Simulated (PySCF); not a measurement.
PySCF input file for F2H5NSi2, SMILES F[SiH2]N[SiH2]F, PBE/def2-TZVP. Geometry optimised at PBE-D3(BJ)/def2-SVP. This is a generated structure with no PubChem entry under its InChIKey; it may be hypothetical. Other conformers were not sampled.

```python
import numpy as np
from pyscf import gto, scf, dft, lo
from pyscf.data import radii
from pyscf.prop.polarizability import rks as pol

mol = gto.M(
    atom='''
    Si    0.53358675   -1.46575782   -0.08984600
    F    -0.65995802   -2.59082037   -0.13031518
    N     0.00000000   -0.00000000    0.68115685
    Si   -0.53358675    1.46575783   -0.08984600
    F     0.65995802    2.59082037   -0.13031518
    H     1.65327166   -2.07440392    0.69551674
    H     0.89191070   -1.13174514   -1.50247969
    H    -0.00000000   -0.00000000    1.70718922
    H    -1.65327166    2.07440391    0.69551674
    H    -0.89191069    1.13174514   -1.50247969
    ''',
    basis='def2-TZVP',
    charge=0,
    spin=0,
    symmetry=True,
    max_memory=1600,
    verbose=4,
)
mf = dft.RKS(mol, xc='pbe').density_fit(auxbasis='def2-universal-jkfit')
mf.grids.level = 3
mf.conv_tol = 1e-10
mf.max_cycle = 100
mf.kernel()
mf.analyze()

# [left out here: the lines that compute and print the populations, bond orders, multipoles, ESP charges and polarizability]
```

Output:

```
PySCF version 2.14.0

[INPUT] verbose = 4
[INPUT] num. atoms = 10
[INPUT] num. electrons = 58
[INPUT] charge = 0
[INPUT] spin (= nelec alpha-beta = 2S) = 0
[INPUT] symmetry True subgroup None
[INPUT] Mole.unit = angstrom
[INPUT] Symbol           X                Y                Z      unit          X                Y                Z       unit  Magmom
[INPUT]  1 Si     0.533586750000  -1.465757820000  -0.089846000000 AA    1.008332821197  -2.769880844740  -0.169784333388 Bohr   0.0
[INPUT]  2 F     -0.659958020000  -2.590820370000  -0.130315180000 AA   -1.247139911510  -4.895940937244  -0.246260000073 Bohr   0.0
[INPUT]  3 N      0.000000000000   0.000000000000   0.681156850000 AA    0.000000000000   0.000000000000   1.287199894371 Bohr   0.0
[INPUT]  4 Si    -0.533586750000   1.465757830000  -0.089846000000 AA   -1.008332821197   2.769880863637  -0.169784333388 Bohr   0.0
[INPUT]  5 F      0.659958020000   2.590820370000  -0.130315180000 AA    1.247139911510   4.895940937244  -0.246260000073 Bohr   0.0
[INPUT]  6 H      1.653271660000  -2.074403920000   0.695516740000 AA    3.124230646905  -3.920055280524   1.314336153650 Bohr   0.0
[INPUT]  7 H      0.891910700000  -1.131745140000  -1.502479690000 AA    1.685466950569  -2.138688357408  -2.839275121821 Bohr   0.0
[INPUT]  8 H      0.000000000000   0.000000000000   1.707189220000 AA    0.000000000000   0.000000000000   3.226120068610 Bohr   0.0
[INPUT]  9 H     -1.653271660000   2.074403910000   0.695516740000 AA   -3.124230646905   3.920055261627   1.314336153650 Bohr   0.0
[INPUT] 10 H     -0.891910690000   1.131745140000  -1.502479690000 AA   -1.685466931672   2.138688357408  -2.839275121821 Bohr   0.0

nuclear repulsion = 298.611351307156
point group symmetry = C2
symmetry origin: [3.25814839e-10 4.23559301e-09 9.77444562e-10]
symmetry axis x: [ 1.00000000e+00  2.62273416e-10 -1.40509990e-09]
symmetry axis y: [ 2.62273416e-10 -1.00000000e+00  1.08537849e-10]
[...]
MO #150 (A #77), energy= 3.8843523500102 occ= 0
MO #151 (A #78), energy= 3.96654358605961 occ= 0
MO #152 (B #74), energy= 4.07812712928371 occ= 0
MO #153 (A #79), energy= 4.08137444979268 occ= 0
MO #154 (B #75), energy= 4.08530382567723 occ= 0
MO #155 (B #76), energy= 4.15686249930175 occ= 0
MO #156 (B #77), energy= 4.26156684951847 occ= 0
MO #157 (B #78), energy= 4.6315581466051 occ= 0
MO #158 (A #80), energy= 4.73694048028652 occ= 0
MO #159 (A #81), energy= 4.80348738126921 occ= 0
MO #160 (B #79), energy= 4.97922592397186 occ= 0
MO #161 (A #82), energy= 5.02200591135323 occ= 0
MO #162 (A #83), energy= 5.32160087883223 occ= 0
MO #163 (A #84), energy= 6.01579483436519 occ= 0
MO #164 (B #80), energy= 6.04063659674636 occ= 0
MO #165 (A #85), energy= 6.0617012676132 occ= 0
MO #166 (B #81), energy= 6.08264020777897 occ= 0
MO #167 (A #86), energy= 6.34710388618259 occ= 0
MO #168 (B #82), energy= 6.38712602583743 occ= 0
MO #169 (A #87), energy= 6.73560275188037 occ= 0
MO #170 (B #83), energy= 6.73574118685381 occ= 0
MO #171 (B #84), energy= 6.73742912642076 occ= 0
MO #172 (A #88), energy= 6.73860355841083 occ= 0
MO #173 (A #89), energy= 6.74748962334112 occ= 0
MO #174 (B #85), energy= 6.74904302070563 occ= 0
MO #175 (B #86), energy= 6.75458341872282 occ= 0
MO #176 (A #90), energy= 6.75797905425008 occ= 0
MO #177 (A #91), energy= 6.77855625021998 occ= 0
MO #178 (B #87), energy= 6.78121333418118 occ= 0
MO #179 (A #92), energy= 6.79311813396102 occ= 0
MO #180 (B #88), energy= 6.80212231253749 occ= 0
MO #181 (A #93), energy= 7.01275791895107 occ= 0
MO #182 (B #89), energy= 7.06989464316952 occ= 0
MO #183 (A #94), energy= 8.15503290871077 occ= 0
MO #184 (B #90), energy= 8.15547431857007 occ= 0
MO #185 (B #91), energy= 8.15947190127024 occ= 0
MO #186 (A #95), energy= 8.16720539332505 occ= 0
MO #187 (A #96), energy= 8.39276108748498 occ= 0
MO #188 (B #92), energy= 8.39405623633889 occ= 0
MO #189 (B #93), energy= 8.4117129679486 occ= 0
MO #190 (A #97), energy= 8.41809883059376 occ= 0
MO #191 (A #98), energy= 8.56800207262086 occ= 0
MO #192 (B #94), energy= 8.57401707818332 occ= 0
MO #193 (B #95), energy= 11.1014364690836 occ= 0
MO #194 (A #99), energy= 11.1731568753542 occ= 0
MO #195 (A #100), energy= 31.5185220095135 occ= 0
MO #196 (B #96), energy= 56.4011071241097 occ= 0
MO #197 (A #101), energy= 56.4031176133397 occ= 0
 ** Mulliken pop on meta-lowdin orthogonal AOs  **
 ** Mulliken pop  **
pop of  0 Si 1s           1.99998
pop of  0 Si 2s           1.99957
pop of  0 Si 3s           0.99552
pop of  0 Si 4s           0.00648
pop of  0 Si 5s           0.00042
pop of  0 Si 2px          1.99980
pop of  0 Si 2py          1.99979
pop of  0 Si 2pz          1.99980
pop of  0 Si 3px          0.59827
pop of  0 Si 3py          0.53858
pop of  0 Si 3pz          0.79840
pop of  0 Si 4px          0.01284
pop of  0 Si 4py          0.01079
pop of  0 Si 4pz          0.01135
pop of  0 Si 5px          0.00122
pop of  0 Si 5py          0.00186
pop of  0 Si 5pz          0.00062
pop of  0 Si 6px          0.00013
pop of  0 Si 6py          0.00020
pop of  0 Si 6pz          0.00010
pop of  0 Si 3dxy         0.01282
pop of  0 Si 3dyz         0.00977
pop of  0 Si 3dz^2        0.00642
pop of  0 Si 3dxz         0.01279
pop of  0 Si 3dx2-y2      0.01540
pop of  0 Si 4dxy         0.00360
pop of  0 Si 4dyz         0.00190
pop of  0 Si 4dz^2        0.00269
pop of  0 Si 4dxz         0.00154
pop of  0 Si 4dx2-y2      0.00173
pop of  0 Si 4f-3         0.00100
pop of  0 Si 4f-2         0.00055
pop of  0 Si 4f-1         0.00025
pop of  0 Si 4f+0         0.00058
pop of  0 Si 4f+1         0.00029
pop of  0 Si 4f+2         0.00024
pop of  0 Si 4f+3         0.00069
pop of  1 F 1s            1.99995
pop of  1 F 2s            1.85657
pop of  1 F 3s            0.00277
pop of  1 F 4s            0.00047
pop of  1 F 5s            0.00007
pop of  1 F 2px           1.84123
pop of  1 F 2py           1.85056
pop of  1 F 2pz           1.92317
pop of  1 F 3px           0.00139
pop of  1 F 3py           0.00144
pop of  1 F 3pz           0.00264
pop of  1 F 4px           0.00063
pop of  1 F 4py           0.00066
pop of  1 F 4pz           0.00010
pop of  1 F 3dxy          0.00321
pop of  1 F 3dyz          0.00081
pop of  1 F 3dz^2         0.00106
pop of  1 F 3dxz          0.00088
pop of  1 F 3dx2-y2       0.00168
pop of  1 F 4dxy          0.00062
pop of  1 F 4dyz          0.00014
pop of  1 F 4dz^2         0.00020
pop of  1 F 4dxz          0.00014
pop of  1 F 4dx2-y2       0.00028
pop of  1 F 4f-3          0.00008
pop of  1 F 4f-2          0.00004
pop of  1 F 4f-1          0.00003
pop of  1 F 4f+0          0.00002
pop of  1 F 4f+1          0.00003
pop of  1 F 4f+2          0.00000
pop of  1 F 4f+3          0.00007
pop of  2 N 1s            1.99990
pop of  2 N 2s            1.36627
pop of  2 N 3s            0.00137
pop of  2 N 4s            0.00255
pop of  2 N 5s            0.00022
pop of  2 N 2px           1.64587
pop of  2 N 2py           1.43040
pop of  2 N 2pz           1.28660
pop of  2 N 3px           0.01393
pop of  2 N 3py           0.00295
pop of  2 N 3pz           0.00117
pop of  2 N 4px           0.00039
pop of  2 N 4py           0.00225
pop of  2 N 4pz           0.00081
pop of  2 N 3dxy          0.00142
pop of  2 N 3dyz          0.00055
pop of  2 N 3dz^2         0.00093
pop of  2 N 3dxz          0.00038
pop of  2 N 3dx2-y2       0.00157
pop of  2 N 4dxy          0.00035
pop of  2 N 4dyz          0.00016
pop of  2 N 4dz^2         0.00022
pop of  2 N 4dxz          0.00016
pop of  2 N 4dx2-y2       0.00033
pop of  2 N 4f-3          0.00046
pop of  2 N 4f-2          0.00024
pop of  2 N 4f-1          0.00002
pop of  2 N 4f+0          0.00064
pop of  2 N 4f+1          0.00009
pop of  2 N 4f+2          0.00031
pop of  2 N 4f+3          0.00050
pop of  3 Si 1s           1.99998
pop of  3 Si 2s           1.99957
pop of  3 Si 3s           0.99552
pop of  3 Si 4s           0.00648
pop of  3 Si 5s           0.00042
pop of  3 Si 2px          1.99980
pop of  3 Si 2py          1.99979
pop of  3 Si 2pz          1.99980
pop of  3 Si 3px          0.59827
pop of  3 Si 3py          0.53858
pop of  3 Si 3pz          0.79840
pop of  3 Si 4px          0.01284
pop of  3 Si 4py          0.01079
pop of  3 Si 4pz          0.01135
pop of  3 Si 5px          0.00122
pop of  3 Si 5py          0.00186
pop of  3 Si 5pz          0.00062
pop of  3 Si 6px          0.00013
pop of  3 Si 6py          0.00020
pop of  3 Si 6pz          0.00010
pop of  3 Si 3dxy         0.01282
pop of  3 Si 3dyz         0.00977
pop of  3 Si 3dz^2        0.00642
pop of  3 Si 3dxz         0.01279
pop of  3 Si 3dx2-y2      0.01540
pop of  3 Si 4dxy         0.00360
pop of  3 Si 4dyz         0.00190
pop of  3 Si 4dz^2        0.00269
pop of  3 Si 4dxz         0.00154
pop of  3 Si 4dx2-y2      0.00173
pop of  3 Si 4f-3         0.00100
pop of  3 Si 4f-2         0.00055
pop of  3 Si 4f-1         0.00025
pop of  3 Si 4f+0         0.00058
pop of  3 Si 4f+1         0.00029
pop of  3 Si 4f+2         0.00024
pop of  3 Si 4f+3         0.00069
pop of  4 F 1s            1.99995
pop of  4 F 2s            1.85657
pop of  4 F 3s            0.00277
pop of  4 F 4s            0.00047
pop of  4 F 5s            0.00007
pop of  4 F 2px           1.84123
pop of  4 F 2py           1.85056
pop of  4 F 2pz           1.92317
pop of  4 F 3px           0.00139
pop of  4 F 3py           0.00144
pop of  4 F 3pz           0.00264
pop of  4 F 4px           0.00063
pop of  4 F 4py           0.00066
pop of  4 F 4pz           0.00010
pop of  4 F 3dxy          0.00321
pop of  4 F 3dyz          0.00081
pop of  4 F 3dz^2         0.00106
pop of  4 F 3dxz          0.00088
pop of  4 F 3dx2-y2       0.00168
pop of  4 F 4dxy          0.00062
pop of  4 F 4dyz          0.00014
pop of  4 F 4dz^2         0.00020
pop of  4 F 4dxz          0.00014
pop of  4 F 4dx2-y2       0.00028
pop of  4 F 4f-3          0.00008
pop of  4 F 4f-2          0.00004
pop of  4 F 4f-1          0.00003
pop of  4 F 4f+0          0.00002
pop of  4 F 4f+1          0.00003
pop of  4 F 4f+2          0.00000
pop of  4 F 4f+3          0.00007
pop of  5 H 1s            1.09398
pop of  5 H 2s            0.00379
pop of  5 H 3s            0.00104
pop of  5 H 2px           0.00216
pop of  5 H 2py           0.00106
pop of  5 H 2pz           0.00138
pop of  6 H 1s            1.09178
pop of  6 H 2s            0.00353
pop of  6 H 3s            0.00091
pop of  6 H 2px           0.00026
pop of  6 H 2py           0.00032
pop of  6 H 2pz           0.00399
pop of  7 H 1s            0.74023
pop of  7 H 2s            0.00464
pop of  7 H 3s            0.00382
pop of  7 H 2px           0.00110
pop of  7 H 2py           0.00040
pop of  7 H 2pz           0.00057
pop of  8 H 1s            1.09398
pop of  8 H 2s            0.00379
pop of  8 H 3s            0.00104
pop of  8 H 2px           0.00216
pop of  8 H 2py           0.00106
pop of  8 H 2pz           0.00138
pop of  9 H 1s            1.09178
pop of  9 H 2s            0.00353
pop of  9 H 3s            0.00091
pop of  9 H 2px           0.00026
pop of  9 H 2py           0.00032
pop of  9 H 2pz           0.00399
 [note: PySCF takes these on meta-Lowdin orbitals]
 ** Mulliken atomic charges  **
charge of    0Si =      0.95203
charge of    1F =     -0.49095
charge of    2N =     -0.76299
charge of    3Si =      0.95203
charge of    4F =     -0.49095
charge of    5H =     -0.10342
charge of    6H =     -0.10078
charge of    7H =      0.24923
charge of    8H =     -0.10342
charge of    9H =     -0.10078
Dipole moment(X, Y, Z, Debye):  0.00000, -0.00000,  1.02278
Mulliken charges [ 0.4749 -0.2952 -0.4397  0.4749 -0.2952 -0.0393 -0.0327  0.2244 -0.0393
 -0.0327] spin [0. 0. 0. 0. 0. 0. 0. 0. 0. 0.]
lowdin charges [ 0.0909 -0.0151 -0.1958  0.0909 -0.0151 -0.04   -0.031   0.1864 -0.04
 -0.031 ] spin [0. 0. 0. 0. 0. 0. 0. 0. 0. 0.]
meta_lowdin charges [ 0.952  -0.491  -0.763   0.952  -0.491  -0.1034 -0.1008  0.2492 -0.1034
 -0.1008] spin [0. 0. 0. 0. 0. 0. 0. 0. 0. 0.]
IAO charges [ 1.1143 -0.5251 -0.9135  1.1143 -0.5251 -0.1376 -0.1348  0.2801 -0.1376
 -0.1348] spin [0. 0. 0. 0. 0. 0. 0. 0. 0. 0.]
bond order Si1-F2: Mayer 1.129, Wiberg (Lowdin) 1.714
bond order Si1-N3: Mayer 1.149, Wiberg (Lowdin) 1.444
bond order Si1-Si4: Mayer 0.084, Wiberg (Lowdin) 0.233
bond order N3-Si4: Mayer 1.149, Wiberg (Lowdin) 1.444
bond order Si4-F5: Mayer 1.129, Wiberg (Lowdin) 1.714
bond order Si1-H6: Mayer 0.925, Wiberg (Lowdin) 0.936
bond order Si1-H7: Mayer 0.928, Wiberg (Lowdin) 0.927
bond order N3-H8: Mayer 0.887, Wiberg (Lowdin) 0.874
bond order Si4-H9: Mayer 0.925, Wiberg (Lowdin) 0.936
bond order Si4-H10: Mayer 0.928, Wiberg (Lowdin) 0.927
dipole / D [ 0.     -0.      1.0228] traceless quadrupole (Buckingham) / D A [[ 1.3021 -7.6589  0.    ]
 [-7.6589 -9.3972 -0.    ]
 [ 0.     -0.      8.0951]]
ESP charges [ 0.4918 -0.2521 -0.6306  0.4918 -0.2521 -0.0657 -0.0414  0.3654 -0.0657
 -0.0414]
Isotropic polarizability 58.3174240991
Polarizability anisotropy 13.3187552542
 [note: in bohr^3; PySCF takes this from the diagonal elements only. The tensor has xy = -7.29 in this frame, so the full, rotation-invariant anisotropy is larger]
```

The run converged.
